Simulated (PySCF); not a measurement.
Ligand exchange on a metal centre used in film growth or etching (Hf F-OCH3). All species are isolated molecules in the gas phase. One relaxed conformer stands for each flexible species; it need not be the lowest.

The HOMO from two functionals at the same geometries (r2SCAN-D4/def2-SVP), both in PySCF: PBE-D3(BJ)/def2-TZVP and TPSSh-D3(BJ)/def2-TZVP. 

```
species                                      PBE-D3(BJ)/def2-TZVP (eV)  TPSSh-D3(BJ)/def2-TZVP (eV)
-------------------------------------------  -------------------------  ---------------------------
0 of 4 F replaced by OCH3 ([Hf(F)4])                            -10.10                       -11.02
1 of 4 F replaced by OCH3 ([Hf(F)3(OCH3)])                       -7.51                        -8.24
2 of 4 F replaced by OCH3 ([Hf(F)2(OCH3)2])                      -6.85                        -7.56
3 of 4 F replaced by OCH3 ([Hf(F)(OCH3)3])                       -6.32                        -7.02
```

Over these rows, drawn at random from the members with no instability flagged (it was tested for open shells, ions and some series alone), PBE minus TPSSh-D3(BJ): mean +0.77 eV, from +0.70 eV to +0.92 eV.
